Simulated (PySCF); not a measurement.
# Calculated NMR data

- NMR shieldings at PBE0/pcSseg-1/GIAO
- GFN2-xTB structure
- J couplings at B3LYP/pcJ-1 (spin–dipole term left out of most H,H and C,H couplings)
- program: PySCF
- single conformer, averaged over atoms made equivalent by symmetry, fast rotation or ring inversion, gas phase, non-relativistic Hamiltonian

δ = σ(ref) − σ, references computed at the same level: 1H (31.72 ppm), 13C (186.93 ppm) against TMS. Multiplet labels drop J under 1 Hz and among equivalent protons, and merge close values. Unscaled 3J(H,H) run several per cent high. Where no couplings were computed, multiplicities follow the n + 1 count of equivalent neighbours, and m marks all less simple cases (inequivalent or close neighbours, rings, F or P nearby). One-bond C–F couplings are unscaled and too large by tens of Hz. Shifts are as computed. Against solution values, carbons near 30 ppm lie about +3 ppm off and those near 130 ppm about +5 ppm. Of 1309 compounds with measured shifts, 239 miss one by over three times the rms of a fit or turn the order of signals round; such compounds aren't used in these exercises.

Compound 1 (C6H5F). 1H NMR (600 MHz, computed): δ 4.93 (dq, J = 9.2, 1.7 Hz, 1H), 3.82 (m, 1H), 2.43 (m, 1H), 2.12 (ddt, J = 14.0, 12.3, 1.9 Hz, 1H), 1.78 (d, J = 3.5 Hz, 1H). 13C{1H} NMR (computed): δ 162.5 (d, J = 428.1 Hz), 113.6 (d, J = 10.6 Hz), 85.8 (d, J = 6.6 Hz), 79.3, 38.9 (d, J = 18.0 Hz), 29.6 (d, J = 18.0 Hz). Structure: `InChI=1S/C6H5F/c1-2-5-3-4-6(5)7/h1,4-5H,3H2/t5-/m1/s1`.

Compound 2 (C5H9ClSi). 1H NMR (600 MHz, computed): δ 6.03 (m, 1H), 5.98 (m, 1H), 5.31 (m, 1H), 2.57 (m, 1H), 2.33 (m, 1H), 1.90 (m, 1H), 1.68 (m, 1H), 1.23 (m, 1H), 1.13 (m, 1H). 13C{1H} NMR (computed): δ 137.0 (CH), 133.2 (CH), 27.0 (CH2), 19.6 (CH2), 15.4 (CH2). Structure: SMILES Cl[Si@@H]1CC=CCC1.

Wall-clock times: PBE0/pcSseg-1 NMR shielding (2 runs, 12 to 16 atoms), 28 to 35 s each; B3LYP/pcJ-1 indirect spin-spin coupling (12 atoms), 68 s. They ran on one thread of Arm Neoverse N1 or Arm Neoverse V1. This isn't a like-for-like benchmark. The hosts were shared with other jobs.
